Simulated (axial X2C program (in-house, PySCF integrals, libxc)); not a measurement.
## Testing model relations on RaH

A bond curve at the CCSD(T) level, with spin–orbit coupling, was computed with an in-house all-electron X2C program for linear molecules (integrals from PySCF) (basis Ra dyall-cv3z [15s17p11d7f1g], H dyall-v3z [6s2p1d] (cores contracted in-house)) for the state Ω = 1/2 (⟨Sz⟩ = 0.50, ⟨Lz⟩ = 0.00 at HF). Its fit gives Re = 2.3450 Å, ωe = 1100.2 cm⁻¹, ωexe = 14.4 cm⁻¹ and αe = 6.288e-02 cm⁻¹; the masses are 226.0254 and 1.0078 u. Two-component means X2C with spin–orbit coupling and atomic mean-field Coulomb and Gaunt terms.

Correlated methods: 11 electrons correlated (number of frozen shells: Ra 5 s, 4 p, 3 d, 1 f; H none), 233 virtual spin orbitals or spinors in MP2, 90 natural virtuals in coupled cluster.

Problem. Find the reduced mass, Be and the force constant.

Solution. From the CCSD(T) values: μ = 1.0033 u. Be = 16.8576/(μ Re²) = 3.055 cm⁻¹. k = 5.8918×10⁻⁷ μ ωe² = 0.716 mdyn/Å.

Problem. Estimate the centrifugal constant by the Kratzer relation.

Solution. D = 4Be³/ωe² = 9.43e-05 cm⁻¹.

Problem. Where do the fundamental and the first overtone lie?

Solution. ν(1←0) = ωe − 2ωexe = 1071.4 cm⁻¹; ν(2←0) = 2ωe − 6ωexe = 2114.0 cm⁻¹.

Problem. Estimate De from a Morse curve and compare with the computed well depth of 1.613 eV to Ra + H.

Solution. De(Morse) = ωe²/(4ωexe) = 2.605 eV against 1.613 eV computed, a ratio of 1.62. The extrapolation overshoots: the well softens faster than a Morse curve, or the lowest atomic limit lies below the one to which the curve heads.

Problem. A Morse curve ties αe to the other constants (Pekeris). How well does that hold?

Solution. αe(Morse) = 6Be²/ωe × (√(ωexe/Be) − 1) = 5.961e-02 cm⁻¹; the CCSD(T) curve gives 6.288e-02 cm⁻¹, a ratio of 0.95.

The state is a single determinant with fixed occupations, the lowest that a limited PBE0 search found. De is counted from the lowest determinant-based energies of the atoms at the same level, without counterpoise correction. CCSD and (T) use frozen natural virtuals with an MP2 correction for the truncation; (T) itself is uncorrected, so its De runs slightly low.

The run behind this (2 atoms in its input) took 47 s of wall time on one thread of AMD EPYC 7B13 (Zen 3). The host was shared with other jobs, which can slow a run.
